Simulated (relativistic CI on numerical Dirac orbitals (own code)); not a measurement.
## Line list: Electric-dipole lines, Th XXX

Computed by Dirac-Coulomb-Breit CI, separate exchange-only KLI orbitals for each configuration, model QED (radiative potential, 1s self-energy scaled to tabulated hydrogen-like ionisation energies), unscaled Slater integrals (own radial code, finite nucleus).

Configurations in the expansion (outside the closed core [Kr] 4d10): 4f14 5s, 4f14 5p, 4f13 5s2, 4f14 5d, 4f12 5s 5p2, 4f14 5f, 4f13 5s 5p, 4f13 5p2, 4f12 5s2 5p, 4f14 5g, 4f12 5s 5d2, 4f13 5p 5d, 4f13 5s 5d, 4f12 5s2 5d, 4f14 6s, 4f12 5s 5p 5d. Levels of other configurations are missing.

| λ vac (nm) | Lower | Upper | A (s⁻¹) | E lower (10³ cm⁻¹) | E upper (10³ cm⁻¹) |
| --- | --- | --- | --- | --- | --- |
| 3.3670 | 4f14 5s 2S_1/2 [1] | 4f13 5s 5d 2P°_3/2 [103] | 1.26e+12 | 0.0 | 2970.0 |
| 7.2762 | 4f13 5s 5p 4D_7/2 [6] | 4f13 5s 5d 4F°_7/2 [75] | 4.93e+11 | 1468.5 | 2842.9 |
| 7.3215 | 4f13 5s 5p 4D_7/2 [6] | 4f13 5s 5d 2H°_9/2 [74] | 3.70e+11 | 1468.5 | 2834.4 |
| 7.3520 | 4f13 5s 5p 2G_7/2 [12] | 4f13 5s 5d 2F°_7/2 [97] | 2.93e+11 | 1588.2 | 2948.3 |
| 7.3612 | 4f13 5s 5p 2G_7/2 [7] | 4f13 5s 5d 2G°_7/2 [81] | 4.39e+11 | 1505.0 | 2863.5 |
| 7.3632 | 4f13 5s 5p 4G_5/2 [10] | 4f13 5s 5d 4H°_7/2 [82] | 5.54e+11 | 1549.4 | 2907.5 |
| 7.3791 | 4f13 5s 5p 2G_7/2 [7] | 4f13 5s 5d 4F°_9/2 [80] | 3.56e+11 | 1505.0 | 2860.2 |
| 7.3917 | 4f13 5s 5p 2G_9/2 [8] | 4f13 5s 5d 4F°_9/2 [80] | 3.72e+11 | 1507.3 | 2860.2 |
| 7.3970 | 4f13 5s 5p 2D_5/2 [9] | 4f13 5s 5d 2G°_7/2 [81] | 2.96e+11 | 1511.6 | 2863.5 |
| 7.4085 | 4f13 5s 5p 4D_7/2 [6] | 4f13 5s 5d 4P°_5/2 [73] | 4.92e+11 | 1468.5 | 2818.3 |
| 7.4262 | 4f13 5s 5p 2D_5/2 [9] | 4f13 5s 5d 4F°_5/2 [78] | 5.91e+11 | 1511.6 | 2858.1 |
| 7.4702 | 4f13 5s 5p 2G_7/2 [12] | 4f13 5s 5d 2H°_9/2 [89] | 7.18e+11 | 1588.2 | 2926.8 |
| 7.4725 | 4f13 5s 5p 2G_9/2 [8] | 4f13 5s 5d 4H°_11/2 [77] | 7.74e+11 | 1507.3 | 2845.5 |
| 7.5041 | 4f13 5s 5p 2D_5/2 [9] | 4f13 5s 5d 2P°_3/2 [76] | 7.79e+11 | 1511.6 | 2844.2 |
| 7.5224 | 4f13 5s 5p 2G_7/2 [7] | 4f13 5s 5d 2H°_9/2 [74] | 2.71e+11 | 1505.0 | 2834.4 |
| 7.6064 | 4f14 5p 2P°_1/2 [2] | 4f14 5d 2D_3/2 [14] | 6.70e+11 | 518.5 | 1833.2 |
| 8.9573 | 4f13 5s 5p 4G_11/2 [16] | 4f13 5p2 4G°_11/2 [123] | 1.82e+11 | 1974.6 | 3091.0 |
| 9.2376 | 4f13 5s 5p 4D_7/2 [6] | 4f13 5p2 2G°_7/2 [39] | 1.45e+11 | 1468.5 | 2551.1 |
| 9.3043 | 4f14 5d 2D_3/2 [14] | 4f14 5f 2F°_5/2 [83] | 5.37e+11 | 1833.2 | 2908.0 |
| 9.3255 | 4f13 5s2 2F°_7/2 [3] | 4f13 5s 5p 2F_7/2 [29] | 4.78e+11 | 1014.0 | 2086.4 |
| 9.3293 | 4f13 5s2 2F°_5/2 [5] | 4f13 5s 5p 2F_5/2 [33] | 4.89e+11 | 1092.8 | 2164.7 |
| 9.4054 | 4f13 5s 5p 4D_7/2 [6] | 4f13 5p2 4F°_9/2 [34] | 2.35e+11 | 1468.5 | 2531.7 |
| 9.4128 | 4f13 5s2 2F°_7/2 [3] | 4f13 5s 5p 4F_5/2 [27] | 1.54e+11 | 1014.0 | 2076.4 |
| 9.4421 | 4f13 5s2 2F°_7/2 [3] | 4f13 5s 5p 2G_9/2 [26] | 3.54e+11 | 1014.0 | 2073.1 |
| 9.4516 | 4f13 5s2 2F°_5/2 [5] | 4f13 5s 5p 2G_7/2 [32] | 4.61e+11 | 1092.8 | 2150.8 |
| 9.4606 | 4f13 5s 5p 2G_9/2 [8] | 4f13 5p2 2G°_9/2 [43] | 1.29e+11 | 1507.3 | 2564.3 |
| 9.4914 | 4f13 5s2 2F°_7/2 [3] | 4f13 5s 5p 2D_5/2 [25] | 3.06e+11 | 1014.0 | 2067.6 |
| 9.5015 | 4f13 5s2 2F°_5/2 [5] | 4f13 5s 5p 2D_3/2 [31] | 4.58e+11 | 1092.8 | 2145.3 |
| 9.5338 | 4f13 5s 5p 2F_7/2 [29] | 4f13 5p2 2F°_7/2 [136] | 5.17e+11 | 2086.4 | 3135.3 |
| 9.5480 | 4f13 5s2 2F°_7/2 [3] | 4f13 5s 5p 2G_9/2 [23] | 1.12e+11 | 1014.0 | 2061.4 |
| 9.6642 | 4f13 5s 5p 2G_9/2 [8] | 4f13 5p2 2H°_11/2 [37] | 1.82e+11 | 1507.3 | 2542.1 |
| 9.6699 | 4f13 5s 5p 2G_7/2 [12] | 4f13 5p2 2H°_9/2 [50] | 1.80e+11 | 1588.2 | 2622.3 |
| 9.7680 | 4f14 5s 2S_1/2 [1] | 4f14 5p 2P°_3/2 [4] | 3.05e+11 | 0.0 | 1023.8 |
| 9.7767 | 4f13 5s 5p 2G_7/2 [32] | 4f13 5p2 2H°_9/2 [159] | 5.11e+11 | 2150.8 | 3173.7 |
| 9.8157 | 4f13 5s 5p 2F_5/2 [33] | 4f13 5p2 2G°_7/2 [162] | 3.76e+11 | 2164.7 | 3183.5 |
| 9.8245 | 4f13 5s 5p 2G_9/2 [26] | 4f13 5p2 4G°_11/2 [123] | 4.45e+11 | 2073.1 | 3091.0 |
| 9.8667 | 4f13 5s 5p 2F_7/2 [29] | 4f13 5p2 2G°_9/2 [129] | 3.32e+11 | 2086.4 | 3099.9 |
| 9.9619 | 4f14 5d 2D_5/2 [15] | 4f14 5f 2F°_7/2 [90] | 4.93e+11 | 1926.7 | 2930.6 |
| 10.212 | 4f13 5s 5p 4G_11/2 [16] | 4f13 5s 5d 2H°_11/2 [98] | 1.52e+11 | 1974.6 | 2953.8 |
| 10.563 | 4f13 5s 5p 2G_9/2 [23] | 4f13 5s 5d 2H°_11/2 [106] | 2.37e+11 | 2061.4 | 3008.1 |
| 10.588 | 4f13 5s 5p 4F_7/2 [28] | 4f13 5s 5d 4G°_9/2 [109] | 2.89e+11 | 2076.6 | 3021.1 |
| 10.592 | 4f13 5s 5p 4F_9/2 [20] | 4f13 5s 5d 4G°_11/2 [95] | 2.79e+11 | 1997.4 | 2941.5 |
| 10.595 | 4f13 5s 5p 4G_11/2 [16] | 4f13 5s 5d 4H°_13/2 [85] | 3.28e+11 | 1974.6 | 2918.4 |
| 11.075 | 4f14 5p 2P°_3/2 [4] | 4f14 5d 2D_5/2 [15] | 3.01e+11 | 1023.8 | 1926.7 |
| 18.019 | 4f13 5s 5p 2G_9/2 [8] | 4f13 5p2 2F°_7/2 [24] | 4.13e+10 | 1507.3 | 2062.3 |

Terms are leading LS components. Brackets give the number of a level in order of energy, since labels repeat. The list gives strong lines, with weight on those to low levels, without lines whose two gauges differ by over a factor of 2.5, among the lowest 200 of 2847 levels, so that lines to higher ones, which can be the strongest, are missing. Levels whose partners in the same complex of configurations lie outside the list can be far off, and so can their lines. Rates are taken at the computed energies, electric ones in the length gauge.

At this charge energies of transitions that change n are usually good to better than 1 %, and those within a shell (Δn = 0) to a few per cent.

LS names give the leading component of a level, which can be under half, so a name can repeat, a term be missing and a line seem to break the LS rules.

Time and hardware: the run behind this needed 3.9 s on one thread (processor not recorded).
